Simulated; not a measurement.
Reactions of CH4ClFGeO2, SMILES `C[O][Ge]([OH])([F])[Cl]`.

Program: an electronic-structure code. Geometries: PBE0-D4/def2-TZVP. ΔE: electronic, gas phase. CCSD(T)/CBS is the MP2 limit (def2-TZVPP, def2-QZVPP) plus CCSD(T) − MP2 in def2-TZVPP, frozen cores. This one scheme is used for every species. DFT in def2-TZVPP. For Ge, Se outer-core shells are correlated without core-valence functions, which leaves a few kJ/mol of doubt a bond. Scalar relativity is left out up to krypton. Each species was taken in one conformer, which may not be the lowest.

```csv
reaction,r2SCAN-D4 (kcal/mol),ωB97M-V (kcal/mol),PBE-D4 (kcal/mol),CCSD/CBS(def2) (kcal/mol)
`C[O][Ge]([OH])([F])[Cl]` + HCl → `[OH][Ge]([F])([Cl])[Cl]` + CH₃OH,-6.2,-6.1,-7.2,-5.0
`C[O][Ge]([OH])([F])[Cl]` + HCl → `C[O][Ge]([OH])([Cl])[Cl]` + H–F,-1.1,-1.3,-2.7,-1.8
`C[O][Ge]([OH])([F])[Cl]` + H₂S → `C[O][Ge]([F])([SH])[Cl]` + H₂O,-2.6,-2.3,-4.7,-2.4
`C[O][Ge]([OH])([F])[Cl]` + `[SiH3][SiH3]` → `C[O][GeH]([OH])[Cl]` + `F[SiH2][SiH3]`,-11.8,-12.5,-11.7,-13.6
`C[O][Ge]([OH])([F])[Cl]` + CH₄ → `C[O][Ge]([CH3])([OH])[Cl]` + H–F,16.4,15.1,13.7,13.4
`C[O][Ge]([OH])([F])[Cl]` + `C[Se][SiH3]` → `CC[Se][SiH3]` + `[OH][Ge]([OH])([F])[Cl]`,-13.0,-12.9,-12.9,-13.7
`C[O][Ge]([OH])([F])[Cl]` + CH₄ → `[CH3][Ge]([OH])([F])[Cl]` + CH₃OH,9.0,8.1,6.9,7.8
`C[O][Ge]([OH])([F])[Cl]` + H₂Se → `C[O][Ge]([F])([Cl])[SeH]` + H₂O,-4.9,-4.7,-7.4,-5.2
```

(1) Give the CCSD(T)/CBS values in the same order. (Best estimate.)

Largest T1 diagnostic: 0.013, for `[SiH3][SiH3]`.

Results:

(1) Computed: -4.9, -2.4, -3.0, -13.2, 12.9, -13.8, 8.0, -5.8 kcal/mol.

Wall times of runs on species here (2 to 13 atoms): PBE-D4/def2-TZVPP single point (20 runs), 0.2 to 7 s each on 2 to 4 threads, plus one NVIDIA H100 GPU for 4 of the runs; PBE0-D4/def2-TZVP vibrational analysis (14 runs), 0.8 s to 4 min each on 2 to 4 threads, plus one NVIDIA H100 GPU for one of the runs. They ran on various AMD EPYC, Arm Neoverse and Intel Xeon processors (where recorded). Some hosts and some GPUs were shared, so the times are rough. The program was a development build.
